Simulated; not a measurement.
Calculated with an electronic-structure code (gas phase, PBE0-D4/def2-TZVP geometries, no zero-point term in ΔE). CCSD(T)/CBS adds triple-zeta CCSD(T) − MP2 to the extrapolated MP2 energy (def2 sets, frozen cores). DFT in def2-TZVPP. B3LYP here is the variant with VWN-RPA as its local correlation; programs differ in this. For Ge outer-core shells are correlated without core-valence functions, which leaves a few kJ/mol of doubt a bond. Scalar relativity is left out up to krypton. One conformer a species, not always the lowest.

`C[SiH](Cl)[GeH3]` + `C[CH2][Zn][CH3]` → `[CH3][Zn][CH2][CH2][GeH3]` + `C[SiH2]Cl`  (formal exchange of groups at a Ge–Si bond)

Task: Is it downhill or uphill in electronic energy at CCSD(T)/CBS, and by how much? (An estimate is asked.)

Result: the program gave: Uphill: ΔE = +0.28 eV.

Task: What do these levels give: PBE-D4, r2SCAN-D4, B3LYP-D4, BHLYP-D4, CAM-B3LYP-D4, ωB97X-V, PBE-QIDH, revPBE, r2SCAN, r2SCANh, CAM-B3LYP, HF/def2-TZVPP? (Estimate.)

Result: The calculation gave: PBE-D4 0.41, r2SCAN-D4 0.36, B3LYP-D4 0.36, BHLYP-D4 0.33, CAM-B3LYP-D4 0.32, ωB97X-V 0.31, PBE-QIDH 0.32, revPBE 0.45, r2SCAN 0.36, r2SCANh 0.36, CAM-B3LYP 0.33, HF/def2-TZVPP 0.29 eV.

Largest T1 diagnostic among the species: 0.013.

Leaving LDA and LC-ωPBE aside and taking each functional with its dispersion term where it has one, the values, not all of them listed here, spread over 0.12 eV, from ωB97M-V to PBE-D4. LDA lies −0.06 eV from PBE without D4. From BLYP to BHLYP (50 % exact exchange), in def2-TZVPP and without D4, ΔE moves by −0.07 eV.

Wall times of runs on species here (8 to 15 atoms): PBE-D4/def2-TZVPP single point (4 runs), 2.3 to 7 s each on 2 to 4 threads, plus one NVIDIA H100 GPU for one of the runs; PBE0-D4/def2-TZVP vibrational analysis (4 runs), 74 s to 3.3 min each on 2 to 4 threads, plus one NVIDIA H100 GPU for 2 of the runs. They ran on AMD EPYC 7R13 or Arm Neoverse V2 (where recorded). Some hosts and some GPUs were shared, so the times are rough. The program was a development build.
